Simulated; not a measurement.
Values are calculated unless marked as measured or tabulated.
Db5+, 100 electrons, occupied as [Rn] 5f14 6d(up 0, down 0). Level of theory: scalar-relativistic Kohn-Sham, LDA (Slater exchange, Perdew-Wang correlation), spin-polarised, spherical densities, point nucleus (a radial shooting solver on a logarithmic mesh with Libxc functionals).

Normalised radial functions P(r) = r R(r), r in bohr:

r	5d	6s	6d
0.001167	0.0001	0.1222	0.0000
0.001359	0.0001	0.1308	0.0000
0.001582	0.0002	0.1393	0.0001
0.001827	0.0003	0.1470	0.0001
0.002126	0.0004	0.1545	0.0001
0.002475	0.0006	0.1609	0.0002
0.002882	0.0009	0.1656	0.0003
0.003328	0.0013	0.1681	0.0004
0.003874	0.0019	0.1679	0.0006
0.004511	0.0028	0.1639	0.0009
0.005209	0.0041	0.1558	0.0014
0.006064	0.0061	0.1419	0.0020
0.00706	0.0089	0.1216	0.0030
0.008219	0.0130	0.0941	0.0043
0.009492	0.0185	0.0610	0.0062
0.01105	0.0268	0.0189	0.0089
0.01286	0.0385	-0.0298	0.0128
0.01486	0.0539	-0.0799	0.0179
0.0173	0.0760	-0.1338	0.0253
0.02013	0.1057	-0.1835	0.0352
0.02344	0.1449	-0.2222	0.0482
0.02707	0.1922	-0.2415	0.0640
0.03151	0.2535	-0.2354	0.0843
0.03669	0.3258	-0.1956	0.1083
0.04237	0.4015	-0.1242	0.1334
0.04932	0.4824	-0.0171	0.1601
0.05742	0.5528	0.1097	0.1831
0.06685	0.5958	0.2321	0.1968
0.0772	0.5927	0.3151	0.1949
0.08987	0.5228	0.3357	0.1705
0.1046	0.3695	0.2640	0.1182
0.1208	0.1463	0.1102	0.0428
0.1407	-0.1509	-0.1115	-0.0566
0.1638	-0.4633	-0.3283	-0.1593
0.1906	-0.7177	-0.4551	-0.2399
0.2202	-0.8315	-0.4272	-0.2704
0.2563	-0.7560	-0.2215	-0.2338
0.2984	-0.4604	0.1119	-0.1220
0.3446	-0.0156	0.4350	0.0359
0.4012	0.5308	0.6412	0.2168
0.467	1.0247	0.6003	0.3574
0.5437	1.3465	0.2956	0.4068
0.6279	1.4363	-0.1541	0.3447
0.731	1.3187	-0.6483	0.1706
0.851	1.0564	-1.0136	-0.0790
0.9828	0.7614	-1.1622	-0.3376
1.144	0.4767	-1.1094	-0.5836
1.332	0.2621	-0.9048	-0.7610
1.551	0.1253	-0.6389	-0.8453
1.791	0.0540	-0.4022	-0.8336
2.085	0.0187	-0.2125	-0.7363
2.427	0.0053	-0.0948	-0.5803
2.803	0.0013	-0.0370	-0.4137
3.263	0.0002	-0.0111	-0.2537
3.799	0.0000	-0.0026	-0.1337
4.422	0.0000	-0.0005	-0.0594
5.107	0.0000	-0.0001	-0.0229
5.946	0.0000	0.0000	-0.0067

5d: eigenvalue -234.77 eV, 2 radial nodes at r = 0.131, 0.346 bohr, <r> = 0.675 bohr, 90 % of the charge inside 0.977 bohr. 6s: eigenvalue -138.09 eV, 5 radial nodes at r = 0.0117, 0.0504, 0.131, 0.285, 0.599 bohr, <r> = 1.10 bohr, 90 % of the charge inside 1.55 bohr. 6d (empty): eigenvalue -49.989 eV, 3 radial nodes at r = 0.129, 0.334, 0.813 bohr, <r> = 1.86 bohr, 90 % of the charge inside 2.69 bohr.

The calculation behind this needed 0.64 s of wall time on one thread (processor not recorded).
